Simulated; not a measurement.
Gas-phase electronic energies from the program, PBE0-D4/def2-TZVP geometries. CCSD(T)/CBS is the MP2 limit (def2-TZVPP, def2-QZVPP) plus CCSD(T) − MP2 in def2-TZVPP, frozen cores. Functionals use def2-TZVPP. B3LYP here is the variant with VWN-RPA as its local correlation; programs differ in this. For Se outer-core shells are correlated without core-valence functions, which leaves a few kJ/mol of doubt a bond. Scalar relativity is left out up to krypton. Each species was taken in one conformer, which may not be the lowest.

`OP[SiH2][SiH3]` + `O[SiH]1C[Se]1` → `[SiH3][SiH]1C[Se]1` + `O[SiH2]PO`  (redistribution)

(1) Is it downhill or uphill in electronic energy at CCSD(T)/CBS, and by how much? (Best estimate.)

(2) What do these levels give: PBE-D4, r2SCAN-D4, B3LYP-D4, PBE, r2SCAN, PBE0, HF/def2-TZVPP, MP2/def2-TZVPP, SCS-MP2/def2-TZVPP, CCSD/def2-TZVPP, HF/def2-QZVPP, MP2/CBS(def2)? (Estimate.)

Largest T1 diagnostic among the species: 0.014.

Results:

(1) The calculation gave: Nearly level: ΔE = -0.1 kcal/mol.

(2) Computed: PBE-D4 0.8, r2SCAN-D4 1.0, B3LYP-D4 0.3, PBE 1.0, r2SCAN 1.0, PBE0 0.9, HF/def2-TZVPP 0.3, MP2/def2-TZVPP -0.5, SCS-MP2/def2-TZVPP -0.6, CCSD/def2-TZVPP 0.1, HF/def2-QZVPP 0.4, MP2/CBS(def2) -0.7 kcal/mol.

Wall times of runs on species here (8 to 11 atoms): PBE-D4/def2-TZVPP single point (4 runs), 1.6 to 3.5 s each; PBE0-D4/def2-TZVP vibrational analysis (2 runs), 93 s to 2.2 min each. They ran on 2 to 4 threads of Arm Neoverse V1 or Intel Xeon Platinum 8488C. The hosts were shared, and the program was a development build.
